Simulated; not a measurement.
The numbers below are computed, except where a source is named.
Exchange energies: the exact (Fock) value of the Kohn-Sham orbitals and density-functional approximations, as 100 (|E| - |E exact|)/|E exact|, negative where the magnitude is too small. Species: Po+ [Hg] 6p3; Au+ [Xe] 4f14 5d10; Ag [Kr] 4d10 5s1. Level of theory: non-relativistic Kohn-Sham, PBE, spin-polarised, spherical densities, point nucleus (a radial shooting solver on a logarithmic mesh with Libxc functionals). Every spin shell is full or empty, so the densities are truly spherical. Functionals are evaluated on that one density, not self-consistently.

| functional | Po+ | Au+ | Ag |
|---|---|---|---|
| exact (hartree) | -372.978 | -337.972 | -143.872 |
| LDA | -3.75 | -3.80 | -4.93 |
| PBE | -0.37 | -0.32 | -0.38 |
| PBEsol | -1.79 | -1.78 | -2.27 |
| RPBE | -0.25 | -0.20 | -0.18 |
| OPTX | +1.92 | +1.91 | +1.21 |
| AM05 | -3.56 | -3.60 | -4.58 |
| SOGGA | -1.80 | -1.79 | -2.28 |
| APBE | +0.21 | +0.27 | +0.37 |
| TASK | -1.80 | -1.82 | -2.26 |
| MVS | +0.06 | +0.10 | +0.10 |

Timing: 3 timed runs behind this took 0.16 to 0.22 s of wall time each, on one thread (processor not recorded).
